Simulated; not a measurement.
Reaction (redistribution): `[SiH3][B](Cl)[GaH2]` + `CO[SiH](S)Cl` → `S[SiH](Cl)[O][GaH2]` + `CB([SiH3])Cl`

Calculated with an electronic-structure code (gas phase, PBE0-D4/def2-TZVP geometries, no zero-point term in ΔE). CCSD(T)/CBS is the MP2 limit (def2-TZVPP, def2-QZVPP) plus CCSD(T) − MP2 in def2-TZVPP, frozen cores. Functionals use def2-TZVPP. B3LYP here is the variant with VWN-RPA as its local correlation; programs differ in this. For Ga outer-core shells are correlated without core-valence functions, which leaves a few kJ/mol of doubt a bond. Scalar relativity is left out up to krypton. Each species was taken in one conformer, which may not be the lowest.

`[SiH3][B](Cl)[GaH2]`:

Cartesian coordinates in Å:
```
Si 0.312 1.539 0.484
B -0.658 -0.217 0.259
Cl -2.228 -0.411 1.018
Ga 0.071 -1.850 -0.822
H 1.630 1.272 1.131
H 0.594 2.105 -0.867
H -0.429 2.547 1.289
H 0.948 -2.962 -0.137
H -0.242 -2.023 -2.355
```

`CO[SiH](S)Cl`:

Z-matrix (Å, degrees):
```
C
O 1 1.414
H 1 1.090 2 107.8
H 1 1.094 2 111.2 3 -119.5
H 1 1.095 2 111.2 3 119.0
Si 2 1.626 1 124.1 3 175.1
Cl 6 2.039 2 104.7 1 -178.7
S 6 2.124 2 112.9 1 -56.6
H 6 1.479 2 112.6 1 62.3
H 8 1.345 6 93.7 2 -60.5
```

`S[SiH](Cl)[O][GaH2]`:

Cartesian coordinates in Å:
```
S 1.648 -0.894 1.415
Si 1.042 -0.226 -0.516
Cl 1.854 1.658 -0.660
O -0.557 -0.189 -0.687
Ga -1.902 0.727 0.091
H 1.088 -2.105 1.245
H 1.620 -1.058 -1.588
H -1.495 1.896 1.031
H -3.298 0.188 -0.331
```

`CB([SiH3])Cl`:

Z-matrix (Å, degrees):
```
C
B 1 1.552
H 1 1.095 2 111.1
H 1 1.099 2 107.6 3 -114.2
H 1 1.091 2 114.7 3 125.2
Si 2 2.026 1 124.7 3 45.7
Cl 2 1.759 1 119.5 3 -134.8
H 6 1.490 2 108.9 1 -113.3
H 6 1.489 2 110.6 1 128.1
H 6 1.490 2 112.4 1 6.5
```

```json
{"level": "revPBE-D4", "ΔE (kJ/mol)": "-200.4"}
{"level": "B3LYP-D4", "ΔE (kJ/mol)": "-211.8"}
{"level": "HF/def2-QZVPP", "ΔE (kJ/mol)": "-223.2"}
{"level": "MP2/CBS(def2)", "ΔE (kJ/mol)": "-226.6"}
```

Problem. What does CCSD(T)/CBS give? (Estimate.)

Solution. The program gave: -214.2 kJ/mol. The listed levels differ from it by 13.8, 2.4, -9.0, -12.4 kJ/mol.

Largest T1 diagnostic among the species: 0.015.

From BLYP to BHLYP (50 % exact exchange), in def2-TZVPP and without D4, ΔE moves by −13.1 kJ/mol. Leaving LDA and LC-ωPBE aside and taking each functional with its dispersion term where it has one, the values, not all of them listed here, spread over 18.4 kJ/mol, from BHLYP-D4 to revPBE-D4. LDA lies −3.8 kJ/mol from PBE without D4.

CCSD(T)/CBS has its own doubt, a few kJ/mol and more with outer-core shells, so smaller differences from it don't rank the levels.

Wall-clock times of runs on species here (9 to 10 atoms): revPBE-D4/def2-TZVPP single point (4 runs), 2.4 to 4.3 s each on 2 to 4 threads; PBE-D4/def2-TZVPP single point (4 runs), 3.1 to 6 s each on 2 to 4 threads; PBE0-D4/def2-TZVPP single point (4 runs), 4.9 to 6.5 s each on 2 to 4 threads; B3LYP-D4/def2-TZVPP single point (4 runs), 7.5 to 13 s each on 2 to 4 threads; PBE0-D4/def2-TZVP relaxation (4 runs), 57 s to 4.2 min each on 2 to 4 threads, plus one NVIDIA H100 GPU for one of the runs; PBE0-D4/def2-TZVP vibrational analysis (4 runs), 2.1 to 7.9 min each on 2 to 4 threads, plus one NVIDIA H100 GPU for one of the runs. They ran on various AMD EPYC and Arm Neoverse processors (where recorded). Some hosts and some GPUs were shared, so the times are rough. The program was a development build.
